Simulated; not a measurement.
Values are calculated unless marked as measured or tabulated.
Effect of the nuclear size on the bohrium ion Bh+, [Rn] 5f14 6d4 7s2. Level of theory: Dirac Kohn-Sham, LDA (Slater exchange, Perdew-Wang correlation), spin-unpolarised, spherical densities, finite nucleus; open shells are shared between the two j in proportion to 2j + 1; Fermi nuclear charge, rms radius 5.97 fm (a radial shooting solver on a logarithmic mesh with Libxc functionals). The rms radius is varied about that value; shifts are against it.

rms radius (fm),total energy shift (eV),density at nucleus (e/bohr^3),1s1/2 shift (meV),2s1/2 shift (meV),6s1/2 shift (meV),6p1/2 shift (meV),7s1/2 shift (meV),6d5/2 shift (meV),7p1/2 (empty) shift (meV)
5.1609,-410,2.519e+07,-150000,-30000,-126,-8.77,-13.4,6.34,1.32
5.5611,-210,2.369e+07,-76600,-15300,-64.4,-4.50,-6.82,3.24,0.675
5.9733,0,2.234e+07,0.000,0.000,0.000,0.000,0.000,0.000,0.000
6.1883,110,2.17e+07,40300,8070,33.9,2.38,3.59,-1.71,-0.354
6.5885,318,2.061e+07,116000,23200,97.5,6.88,10.3,-4.91,-1.02

Slopes of the eigenvalues against <r^2> in GHz/fm^2, as finite differences over the two radii next to the reference (eigenvalue slopes, not the field-shift constants of lines): 1s1/2 3840000, 2s1/2 768000, 6s1/2 3220, 6p1/2 226, 7s1/2 342, 6d5/2 -162, 7p1/2 (empty) -33.7.

Run times: 5 timed runs behind this took 0.29 s of wall time each, on one thread (processor not recorded).
